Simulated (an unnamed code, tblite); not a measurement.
Forces on trans-[Cr(NCS)2(acac)2]- (C12H14CrN2O4S2⁻) at its PBE-D4/def2-SVP geometry. The state is a quartet with charge -1.

The xTB rows come from tblite. Single mean-field runs in def2-TZVP are fitted with def2-universal-jkfit.

GFN2-xTB (tblite), largest force 2.32 eV/Å:

```xyz
35
positions Å, forces eV/Å
Cr   -0.002    0.000   -0.003   -0.002    0.000   -0.003
N    -0.409    0.248   -1.909   -0.445    0.271   -2.255
C    -0.642    0.389   -3.074    0.270   -0.163    1.355
S    -0.960    0.583   -4.654    0.274   -0.167    1.368
N     0.407   -0.247    1.902    0.476   -0.271    2.249
C     0.654   -0.389    3.064   -0.286    0.164   -1.352
S     0.989   -0.583    4.641   -0.290    0.168   -1.365
O    -1.643   -1.075    0.208   -0.986    0.435    0.267
C    -2.802   -0.641    0.513    0.544    0.134   -0.098
C    -3.878   -1.705    0.599   -0.426   -0.426    0.028
C    -3.135    0.711    0.763    0.148   -0.034   -0.036
C    -2.207    1.776    0.704    0.425   -0.354   -0.138
C    -2.672    3.190    0.994   -0.180    0.563    0.118
O    -0.969    1.667    0.422   -1.084    0.034    0.237
H    -4.866   -1.296    0.881    0.582   -0.202   -0.159
H    -3.959   -2.219   -0.381    0.032    0.328    0.536
H    -3.571   -2.473    1.339   -0.177    0.464   -0.386
H    -4.177    0.947    1.018    0.572   -0.129   -0.140
H    -3.752    3.249    1.223    0.618   -0.070   -0.137
H    -2.444    3.833    0.120   -0.159   -0.386    0.470
H    -2.092    3.594    1.849   -0.347   -0.259   -0.457
O     1.638    1.076   -0.215    0.989   -0.435   -0.263
C     2.798    0.641   -0.516   -0.545   -0.134    0.097
C     3.873    1.706   -0.607    0.424    0.427   -0.036
C     3.133   -0.711   -0.760   -0.148    0.034    0.034
C     2.205   -1.776   -0.701   -0.426    0.355    0.136
C     2.672   -3.191   -0.979    0.183   -0.565   -0.105
O     0.965   -1.667   -0.427    1.086   -0.037   -0.231
H     4.866    1.294   -0.867   -0.585    0.203    0.148
H     3.576    2.458   -1.367    0.172   -0.456    0.398
H     3.938    2.240    0.363   -0.022   -0.339   -0.529
H     4.175   -0.947   -1.010   -0.572    0.130    0.138
H     3.747   -3.248   -1.231   -0.615    0.069    0.147
H     2.075   -3.614   -1.813    0.356    0.268    0.443
H     2.470   -3.822   -0.089    0.144    0.380   -0.481
```

PBE-D4/def2-TZVP (unnamed code), largest force 0.97 eV/Å:

```
Cr -0.001 0.000 0.000
N -0.184 0.112 -0.941
C 0.129 -0.078 0.668
S 0.034 -0.021 0.168
N 0.197 -0.112 0.939
C -0.140 0.078 -0.666
S -0.036 0.021 -0.167
O -0.137 -0.035 0.023
C -0.142 0.191 0.058
C -0.080 -0.171 -0.008
C 0.019 -0.004 -0.004
C -0.217 -0.111 0.031
C 0.009 0.187 0.025
O -0.106 0.090 0.035
H 0.268 -0.081 -0.072
H 0.013 0.149 0.243
H -0.083 0.210 -0.174
H 0.297 -0.067 -0.073
H 0.279 -0.043 -0.063
H -0.074 -0.174 0.213
H -0.158 -0.116 -0.206
O 0.137 0.035 -0.024
C 0.143 -0.192 -0.055
C 0.079 0.171 0.005
C -0.019 0.004 0.004
C 0.217 0.111 -0.032
C -0.008 -0.188 -0.020
O 0.107 -0.091 -0.032
H -0.269 0.082 0.067
H 0.080 -0.206 0.180
H -0.008 -0.154 -0.240
H -0.297 0.067 0.071
H -0.278 0.042 0.068
H 0.164 0.120 0.200
H 0.066 0.171 -0.218
```

PBE0-D4/def2-TZVP (unnamed code), largest force 2.89 eV/Å:

```
Cr 0.000 0.000 0.001
N -0.562 0.342 -2.818
C 0.409 -0.249 2.078
S 0.092 -0.056 0.454
N 0.595 -0.343 2.811
C -0.438 0.249 -2.072
S -0.097 0.056 -0.453
O -1.005 0.424 0.268
C 0.531 0.038 -0.108
C -0.069 -0.151 -0.007
C 0.083 -0.019 -0.020
C 0.457 -0.262 -0.134
C 0.010 0.164 0.021
O -1.095 0.053 0.244
H 0.498 -0.160 -0.136
H 0.058 0.291 0.457
H -0.124 0.409 -0.339
H 0.565 -0.128 -0.138
H 0.523 -0.071 -0.117
H -0.114 -0.354 0.399
H -0.276 -0.243 -0.402
O 1.005 -0.424 -0.267
C -0.531 -0.037 0.107
C 0.068 0.151 0.005
C -0.083 0.019 0.019
C -0.458 0.262 0.131
C -0.009 -0.165 -0.018
O 1.096 -0.054 -0.235
H -0.501 0.162 0.125
H 0.119 -0.401 0.349
H -0.049 -0.301 -0.452
H -0.565 0.128 0.136
H -0.521 0.070 0.127
H 0.285 0.251 0.391
H 0.100 0.348 -0.407
```

Wall-clock times with 35 atoms in the input: PBE-D4/def2-TZVP single point in the unnamed code, 6 s on one NVIDIA H100 GPU, with 4 threads; PBE0-D4/def2-TZVP single point in the unnamed code, 8.5 s on one NVIDIA H100 GPU, with 4 threads. They ran on 4 threads of AMD EPYC 7R13, plus one NVIDIA H100 GPU. Each time covers all that its run computed. The hosts and some GPUs were shared, so the times are rough. The unnamed code was a development build.
